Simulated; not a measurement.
trans-NiBr2(en)2 (C4H16Br2N4Ni), relaxed as a triplet with UKS r2SCAN-D4/def2-SVP, starting from the GFN2-xTB geometry. Force threshold 0.03 eV/Å.

Start:

```xyz
27

Br   -0.228    2.283   -0.895
Br    0.225   -2.280    0.895
C     0.199    0.751    2.867
C     1.419    1.395    2.206
C    -0.131   -1.426   -2.602
C    -1.485   -0.725   -2.470
N    -0.866    0.647    1.868
N     1.794    0.589    1.042
N     0.866   -0.646   -1.866
N    -1.795   -0.586   -1.045
Ni   -0.002    0.001    0.000
H    -1.255    1.573    1.685
H    -1.612    0.049    2.216
H    -0.107    1.340    3.741
H     0.457   -0.259    3.197
H     1.155    2.397    1.856
H     2.238    1.480    2.933
H     2.229   -0.281    1.353
H     2.464    1.096    0.468
H     1.081    0.209   -2.381
H     1.724   -1.185   -1.765
H     0.129   -1.539   -3.662
H    -0.192   -2.418   -2.147
H    -1.418    0.277   -2.903
H    -2.254   -1.292   -3.009
H    -2.052   -1.496   -0.660
H    -2.582    0.048   -0.921
```

Problem. Estimate the energy that the relaxation releases and the steps that it takes.

Solution. 0.12 eV, in 4 steps; 21 s on 2 threads of AMD EPYC 7R13 on a shared host and a share (18 GiB) of an NVIDIA H100 80GB HBM3. No frequencies were taken in this run, so the end may be a saddle point.

Problem. Does the start keep its bonding and symmetry?

Solution. By distances, no bond broke or formed. The bond that changes most is Br1–Ni11, from 2.46 to 2.56 Å (atoms count from 1). Point group D2 at the start, D2 at the end, both within 0.05 Å.

Problem. Predict the relaxed structure.

Solution. 
Cartesian coordinates in Å:
```
Br -0.235 2.378 -0.932
Br 0.235 -2.378 0.932
C 0.174 0.736 2.797
C 1.401 1.356 2.143
C -0.110 -1.385 -2.542
C -1.465 -0.708 -2.398
N -0.896 0.636 1.798
N 1.783 0.543 0.982
N 0.893 -0.603 -1.810
N -1.780 -0.576 -0.970
Ni 0.000 0.000 0.000
H -1.302 1.554 1.594
H -1.633 0.008 2.123
H -0.117 1.324 3.688
H 0.408 -0.292 3.122
H 1.150 2.361 1.764
H 2.213 1.460 2.887
H 2.218 -0.338 1.271
H 2.430 1.056 0.382
H 1.123 0.264 -2.306
H 1.745 -1.148 -1.675
H 0.136 -1.513 -3.613
H -0.143 -2.384 -2.074
H -1.415 0.313 -2.812
H -2.232 -1.272 -2.961
H -2.037 -1.479 -0.560
H -2.544 0.086 -0.831
```
Bond lengths: 4 × C–N 1.47 Å; 4 × N–Ni 2.11 Å; 2 × C–C 1.52 Å; 2 × Br–Ni 2.56 Å; 8 × H–N 1.02 Å; 8 × C–H 1.10 to 1.11 Å.
